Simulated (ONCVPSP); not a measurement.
# Configuration tests for titanium (ONCV)

- Element: titanium
- Generator: ONCVPSP 4.0.1
- Type: optimised norm-conserving Vanderbilt (ONCV)
- Functional: PBE
- Relativity: scalar-relativistic
- Frozen core: [Ne] 3s2
- Valence charge: 10
- Reference configuration: 3p6 3d2 4s1 (charge +1)
- Partial waves: 4s: rc 2.35 bohr, ncon 4, nbas 8, qcut 2.7 1/bohr, 2 projectors, debl 3.5 Ha; 3p: rc 1.70 bohr, ncon 3, nbas 6, qcut 9.2 1/bohr, 2 projectors, debl 0.6 Ha; 3d: rc 1.80 bohr, ncon 4, nbas 9, qcut 10 1/bohr, 2 projectors, debl 0.7 Ha
- Local potential: polynomial inside 1.60 bohr (lpopt 5, dvloc0 -1 Ha)
- Core correction: Teter function, fcfact 5.75, rcfact 1.05

In the p channel the program set the typed energies aside and used -1.696, 0.250 Ha.

Energies are relative to the spin-unpolarised reference configuration 3p6 3d2 4s1; without spin polarisation the order of configurations can differ from experiment. Not all tests gave a result: 1 of 4 tests not solved or not reliable.

```csv
valence configuration,charge,ΔE all-electron (eV),error AE − PS (meV)
3p6 3d2 4s2,0,-7.347,+1.8
3p6 3d2 4s0,+2,13.572,+9.3
3p6 3d2 4s0 4p2,0,-1.059,-1.9
```

Levels in the configuration 3p6 3d2 4s0 4p2:

| level | all-electron (eV) | pseudo (eV) |
| --- | --- | --- |
| 3p | -41.421 | -41.290 |
| 3d | -6.595 | -6.522 |
| 4p | -2.584 | -2.586 |

Note: no bound ghost flagged; GHOST(+) flagged for s at 26.4 eV.

Cost: the ONCVPSP run behind this needed 3.7 s of wall time on one thread (processor not recorded).
